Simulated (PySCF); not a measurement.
AlClH4S, neutral, multiplicity 1.

```xyz
7

Al    -1.0515     0.3087     0.0000
H     -1.7690     0.0946     1.3874
H     -1.7690     0.0946    -1.3874
Cl     0.5930     1.6864     0.0000
S      0.3018    -1.8680     0.0000
H      1.1488    -1.4910     0.9746
H      1.1488    -1.4910    -0.9746
```

Coordinates come from a B3LYP-D3(BJ)/def2-TZVP optimisation.

Calculation: HF/pcSseg-2 (PySCF). Non-relativistic, no solvent.

Problem. Give the absolute GIAO shielding of each atom: isotropic value and principal components (ppm). (An estimate is asked for; the answer gives what the named calculation found.)

Solution. 
| atom | σ(iso) | σ11 | σ22 | σ33 | span |
|---|---|---|---|---|---|
| Al1 | 460.0 | 412.1 | 464.7 | 503.3 | 91.2 |
| H2 | 27.6 | 24.5 | 25.6 | 32.8 | 8.3 |
| H3 | 27.6 | 24.5 | 25.6 | 32.8 | 8.3 |
| Cl4 | 1007.7 | 937.5 | 1028.8 | 1056.9 | 119.4 |
| S5 | 651.9 | 534.4 | 645.0 | 776.4 | 242.0 |
| H6 | 28.9 | 23.4 | 25.1 | 38.2 | 14.8 |
| H7 | 28.9 | 23.4 | 25.1 | 38.2 | 14.8 |
